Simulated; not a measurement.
Gas-phase electronic energies from the program, PBE0-D4/def2-TZVP geometries. CBS: MP2 limit from def2 TZ/QZ plus the TZ coupled-cluster correction, frozen cores. This one scheme is used for every species. Functionals use def2-TZVPP. B3LYP here is the variant with VWN-RPA as its local correlation; programs differ in this. HSE06 is defined as in plane-wave codes. Elements past krypton have def2 core potentials. For I outer-core shells are correlated without core-valence functions, which leaves a few kJ/mol of doubt a bond. Each species was taken in one conformer, which may not be the lowest.

`C[SiH](C)I` + `BN[SiH2]C` → `BN([SiH2]C)[SiH](C)C` + HI  (ligand exchange at the Si–I bond)

`C[SiH](C)I`:

Z-matrix (Å, degrees):
```
C
Si 1 1.862
H 1 1.092 2 110.7
H 1 1.094 2 109.9 3 -119.8
H 1 1.091 2 110.9 3 120.3
C 2 1.862 1 112.6 3 58.6
I 2 2.461 1 108.5 3 -61.5
H 2 1.486 1 110.7 3 -177.0
H 6 1.094 2 109.9 1 61.3
H 6 1.092 2 110.7 1 -58.5
H 6 1.091 2 111.0 1 -178.8
```

`BN[SiH2]C`:

Cartesian coordinates in Å:
```
B -0.124 1.023 -1.948
N -0.165 -0.134 -1.166
Si -0.669 -0.254 0.505
C 0.779 -0.527 1.646
H 0.262 0.963 -3.081
H -0.477 2.062 -1.465
H 0.140 -0.990 -1.610
H -1.611 -1.401 0.629
H -1.373 1.010 0.831
H 0.440 -0.619 2.681
H 1.317 -1.443 1.388
H 1.481 0.308 1.588
```

`BN([SiH2]C)[SiH](C)C`:

Z-matrix (Å, degrees):
```
Si
N 1 1.757
C 1 1.862 2 111.4
H 1 1.485 2 109.3 3 122.6
H 1 1.491 2 107.3 3 -120.1
B 2 1.406 1 116.8 3 -75.3
Si 2 1.761 1 121.3 3 103.2
H 3 1.093 1 110.8 2 -179.8
H 3 1.093 1 110.4 2 60.3
H 3 1.093 1 110.8 2 -59.6
H 6 1.199 2 120.7 1 178.5
H 6 1.204 2 119.3 1 -1.4
C 7 1.865 2 110.2 1 69.7
C 7 1.868 2 109.5 1 -52.2
H 7 1.486 2 106.6 1 -171.0
H 13 1.093 7 111.3 2 -61.4
H 13 1.093 7 110.6 2 178.7
H 13 1.093 7 110.8 2 59.0
H 14 1.093 7 110.3 2 -178.3
H 14 1.093 7 111.5 2 62.1
H 14 1.093 7 111.0 2 -58.7
```

HI:

Z-matrix (Å, degrees):
```
I
H 1 1.610
```

| level | ΔE (kJ/mol) | difference from CCSD(T)/CBS |
| --- | --- | --- |
| LDA (SPW92) | 43.9 | -2.1 |
| PBE-D4 | 49.4 | 3.4 |
| BLYP-D4 | 38.8 | -7.2 |
| r2SCAN-D4 | 47.5 | 1.5 |
| B97M-V | 39.6 | -6.4 |
| PBE0-D4 | 49.4 | 3.4 |
| B3LYP-D4 | 41.0 | -5.0 |
| r2SCANh-D4 | 47.9 | 1.9 |
| r2SCAN0-D4 | 48.4 | 2.4 |
| BHLYP-D4 | 42.6 | -3.4 |
| ωB97X-V | 44.1 | -1.9 |
| ωB97M-V | 42.7 | -3.3 |
| B2PLYP | 50.3 | 4.3 |
| PBE-QIDH | 51.6 | 5.6 |
| PBE | 59.3 | 13.3 |
| revPBE | 66.2 | 20.2 |
| BLYP | 57.9 | 11.9 |
| r2SCAN | 51.4 | 5.4 |
| B3LYP | 55.8 | 9.8 |
| r2SCANh | 52.0 | 6.0 |
| r2SCAN0 | 52.8 | 6.8 |
| HSE06 | 58.9 | 12.9 |
| BHLYP | 53.0 | 7.0 |
| CAM-B3LYP | 48.3 | 2.3 |
| LC-ωPBE | 51.6 | 5.6 |
| RPA@PBE/def2-TZVPP | 32.5 | -13.5 |
| HF/def2-SVP | 56.4 | 10.4 |
| MP2/def2-SVP | 42.5 | -3.5 |
| CCSD/def2-SVP | 39.4 | -6.6 |
| CCSD(T)/def2-SVP | 37.0 | -9.0 |
| HF/def2-TZVPP | 56.8 | 10.8 |
| MP2/def2-TZVPP | 45.1 | -0.9 |
| CCSD/def2-TZVPP | 39.5 | -6.5 |
| CCSD(T)/def2-TZVPP | 37.7 | -8.3 |
| HF/def2-QZVPP | 56.0 | 10.0 |
| MP2/def2-QZVPP | 49.6 | 3.6 |
| SCS-MP2/def2-QZVPP | 48.0 | 2.0 |
| HF/CBS(def2) | 55.8 | 9.8 |
| MP2/CBS(def2) | 53.4 | 7.4 |
| CCSD/CBS(def2) | 47.8 | 1.8 |
| CCSD(T)/CBS | 46.0 | 0 |

Largest T1 diagnostic among the species: 0.012.

The D4 term adds −14.8 kJ/mol with B3LYP and −9.1 kJ/mol with PBE0; it sums over pairs of atoms, weighted by their polarisabilities, and B3LYP, whose exchange is more repulsive, gets the larger term. In def2-TZVPP, CCSD(T) changes the Hartree–Fock value by −19.1 kJ/mol (the triples alone add −1.8 kJ/mol) and MP2 changes it by −11.7 kJ/mol. Leaving LDA and LC-ωPBE aside and taking each functional with its dispersion term where it has one, the values spread over 12.8 kJ/mol, from BLYP-D4 to PBE-QIDH. LDA lies −15.4 kJ/mol from PBE without D4.

CCSD(T)/CBS has its own doubt, a few kJ/mol and more with outer-core shells, so smaller differences from it don't rank the levels.

Wall-clock times of runs on species here (2 to 21 atoms): BLYP-D4/def2-TZVPP single point (4 runs), 0.3 to 11 s each on 2 to 4 threads, plus one NVIDIA H100 GPU for one of the runs; PBE0-D4/def2-TZVPP single point (4 runs), 0.35 to 9 s each on 2 to 4 threads, plus one NVIDIA H100 GPU for one of the runs; LC-wPBE/def2-TZVPP single point (2 runs), 4.2 to 9.5 s each on 2 to 4 threads, plus one NVIDIA H100 GPU for one of the runs; wB97X-V/def2-TZVPP single point (4 runs), 0.9 to 11 s each on 2 to 4 threads, plus one NVIDIA H100 GPU for one of the runs; CCSD(T)/def2-TZVPP single point (4 runs), 0.8 s to 3.8 min each on 2 to 4 threads, plus one NVIDIA H100 GPU for 2 of the runs; PBE0-D4/def2-TZVP vibrational analysis (3 runs), 3.6 s to 3.8 min each on 2 to 4 threads. They ran on AMD EPYC 7R13 or Arm Neoverse V2 (where recorded). Some hosts and some GPUs were shared, and the program was a development build.
